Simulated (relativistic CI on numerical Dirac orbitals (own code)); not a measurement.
**Line list: Electric-dipole lines, Ra⁶²⁺**

Computed by Dirac-Coulomb-Breit CI, orbitals from a KLI potential per configuration, model QED (radiative potential, 1s self-energy scaled to tabulated hydrogen-like ionisation energies), unscaled Slater integrals (own radial code, finite nucleus).

CI space (outside the closed core [Ne]): 3s2 3p6 3d8, 3s2 3p5 3d9, 3s2 3p4 3d10, 3s 3p6 3d9, 3p6 3d10, 3s 3p5 3d10, 3s2 3p6 3d7 4s, 3s2 3p6 3d7 4p, 3s2 3p4 3d9 4s, 3s2 3p6 3d7 4d, 3s2 3p4 3d9 4p, 3s2 3p5 3d8 4s, 3s2 3p6 3d7 4f, 3s2 3p4 3d9 4d, 3s2 3p5 3d8 4p, 3s 3p5 3d9 4s. Levels of other configurations are missing.

```
λ vac (Å)                      Lower                       Upper   A (s⁻¹)        gf  Branching (%)
   3.8743       3s2 3p6 3d8 3F_4 [1]  3s2 3p5 3d8 4s 3D°_3 [189]  3.30e+13  5.19e-01           72.5
   3.8804       3s2 3p6 3d8 3F_4 [1]  3s2 3p5 3d8 4s 5D°_4 [184]  1.78e+13  3.61e-01           75.9
   3.9154       3s2 3p6 3d8 3F_4 [1]  3s2 3p5 3d8 4s 3F°_4 [175]  3.47e+13  7.17e-01           91.0
   3.9217       3s2 3p6 3d8 3F_4 [1]  3s2 3p5 3d8 4s 5F°_5 [172]  1.32e+13  3.35e-01           82.3
   3.9395       3s2 3p6 3d8 1D_2 [2]  3s2 3p5 3d8 4s 1F°_3 [171]  3.69e+13  6.01e-01           89.9
   3.9443       3s2 3p6 3d8 3F_4 [1]  3s2 3p5 3d8 4s 3G°_5 [157]  5.04e+13  1.29e+00           97.3
   4.1833       3s2 3p6 3d8 3F_4 [1]   3s2 3p6 3d7 4p 3D°_3 [99]  1.74e+13  3.20e-01           84.2
   4.2017       3s2 3p6 3d8 3F_4 [1]   3s2 3p6 3d7 4p 3F°_4 [96]  2.89e+13  6.88e-01           93.9
   4.2058       3s2 3p6 3d8 1G_4 [6]  3s2 3p6 3d7 4p 1G°_4 [136]  2.17e+13  5.18e-01           78.4
   4.3510       3s2 3p6 3d8 3F_4 [1]   3s2 3p6 3d7 4p 3G°_5 [73]  2.17e+13  6.78e-01           99.5
   4.3679       3s2 3p6 3d8 3F_4 [1]   3s2 3p6 3d7 4p 5D°_4 [66]  1.62e+13  4.17e-01           99.6
   4.3693       3s2 3p6 3d8 1G_4 [6]  3s2 3p6 3d7 4p 1G°_4 [112]  2.38e+13  6.13e-01           88.2
   9.9895       3s2 3p6 3d8 3F_2 [8]      3s2 3p5 3d9 3D°_1 [23]  1.89e+13  8.48e-01           73.7
   10.029       3s2 3p6 3d8 3F_3 [4]      3s2 3p5 3d9 3F°_3 [21]  5.79e+12  6.11e-01           24.9
   10.067     3s2 3p5 3d9 3F°_3 [17]      3s2 3p4 3d10 1D_2 [29]  2.09e+13  1.59e+00           68.7
   10.096       3s2 3p6 3d8 3F_3 [4]      3s2 3p5 3d9 3P°_2 [20]  7.14e+12  5.46e-01           33.3
   10.177       3s2 3p6 3d8 1G_4 [6]      3s2 3p5 3d9 3F°_3 [21]  1.58e+13  1.72e+00           68.2
   10.197       3s2 3p6 3d8 3P_2 [5]      3s2 3p5 3d9 3P°_2 [20]  8.18e+12  6.38e-01           38.1
   10.333       3s2 3p6 3d8 3F_2 [8]      3s2 3p5 3d9 3F°_2 [22]  1.03e+13  8.26e-01           99.7
   11.480     3s2 3p5 3d9 1D°_2 [11]        3s 3p6 3d9 1D_2 [25]  7.51e+12  7.42e-01           35.9
   11.499     3s2 3p5 3d9 3F°_4 [10]        3s 3p6 3d9 3D_3 [24]  1.38e+13  1.92e+00           65.4
   11.699     3s2 3p5 3d9 3D°_3 [12]        3s 3p6 3d9 1D_2 [25]  7.38e+12  7.57e-01           35.3
   11.711     3s2 3p5 3d9 3F°_3 [17]        3s 3p6 3d9 3D_2 [27]  1.04e+13  1.07e+00           57.7
   11.859     3s2 3p5 3d9 3D°_3 [12]        3s 3p6 3d9 3D_3 [24]  5.47e+12  8.07e-01           25.9
   11.938     3s2 3p4 3d10 3P_2 [18]      3s 3p5 3d10 3P°_2 [30]  9.90e+12  1.06e+00           75.4
   19.085   3s2 3p6 3d7 4s 5F_5 [32]  3s2 3p5 3d8 4s 5D°_4 [184]  4.63e+12  2.28e+00           19.8
   19.229       3s2 3p6 3d8 3F_4 [1]      3s2 3p5 3d9 3D°_3 [12]  3.99e+12  1.55e+00           91.0
   19.649       3s2 3p6 3d8 3F_3 [4]      3s2 3p5 3d9 3D°_2 [14]  2.24e+12  6.49e-01           74.4
   19.844       3s2 3p6 3d8 1G_4 [6]      3s2 3p5 3d9 3F°_3 [17]  2.36e+12  9.76e-01           79.8
   19.969     3s2 3p5 3d9 3D°_3 [12]      3s2 3p4 3d10 3P_2 [18]  4.06e+12  1.21e+00           66.0
   20.129   3s2 3p6 3d7 4s 5F_5 [32]  3s2 3p5 3d8 4s 5F°_5 [172]  2.48e+12  1.66e+00           15.5
   20.224       3s2 3p6 3d8 1D_2 [2]      3s2 3p5 3d9 1D°_2 [11]  2.11e+12  6.47e-01           95.5
   20.259       3s2 3p6 3d8 3F_4 [1]      3s2 3p5 3d9 3F°_4 [10]  9.39e+11  5.20e-01           91.1
   27.341  3s2 3p6 3d7 4p 3F°_3 [45]   3s2 3p6 3d7 4d 3G_4 [166]  2.55e+12  2.57e+00           94.7
   27.380  3s2 3p6 3d7 4p 3G°_5 [39]   3s2 3p6 3d7 4d 3H_6 [150]  2.72e+12  3.97e+00           98.4
   30.918   3s2 3p6 3d7 4s 3F_4 [56]  3s2 3p6 3d7 4p 3G°_5 [149]  1.58e+12  2.50e+00           54.0
   30.941   3s2 3p6 3d7 4s 3F_4 [33]   3s2 3p6 3d7 4p 3F°_4 [96]  1.38e+12  1.78e+00            4.5
   30.972   3s2 3p6 3d7 4s 5F_5 [32]   3s2 3p6 3d7 4p 3G°_5 [94]  1.10e+12  1.74e+00           12.9
   30.995   3s2 3p6 3d7 4s 3P_2 [34]   3s2 3p6 3d7 4p 3D°_3 [99]  1.72e+12  1.74e+00            8.3
   30.998   3s2 3p6 3d7 4s 3D_3 [36]  3s2 3p6 3d7 4p 3F°_4 [101]  1.92e+12  2.49e+00           49.9
   31.015   3s2 3p6 3d7 4s 5F_5 [32]   3s2 3p6 3d7 4p 5G°_6 [93]  1.98e+12  3.71e+00          100.0
   31.028   3s2 3p6 3d7 4s 3F_4 [33]   3s2 3p6 3d7 4p 3D°_3 [95]  1.73e+12  1.74e+00            8.0
   31.037   3s2 3p6 3d7 4s 5F_4 [42]  3s2 3p6 3d7 4p 5G°_5 [122]  1.92e+12  3.04e+00           80.2
   31.105   3s2 3p6 3d7 4s 5F_5 [46]  3s2 3p6 3d7 4p 5G°_6 [125]  1.89e+12  3.56e+00           98.8
   31.214   3s2 3p6 3d7 4s 3H_6 [51]  3s2 3p6 3d7 4p 3I°_7 [133]  1.96e+12  4.30e+00          100.0
```

Terms are leading LS components. Brackets give the number of a level in order of energy, since labels repeat. The list gives strong lines, with weight on those to low levels, without lines whose two gauges differ by over a factor of 2.5, among the lowest 200 of 1397 levels, so that lines to higher ones, which can be the strongest, are missing. Levels whose partners in the same complex of configurations lie outside the list can be far off, and so can their lines. Rates are taken at the computed energies, electric ones in the length gauge.

At this charge energies of transitions that change n are usually good to better than 1 %, and those within a shell (Δn = 0) to a few per cent.

LS names give the leading component of a level, which can be under half, so a name can repeat, a term be missing and a line seem to break the LS rules.

Time and hardware: the calculation behind this took 0.99 s of wall time on one thread (processor not recorded).
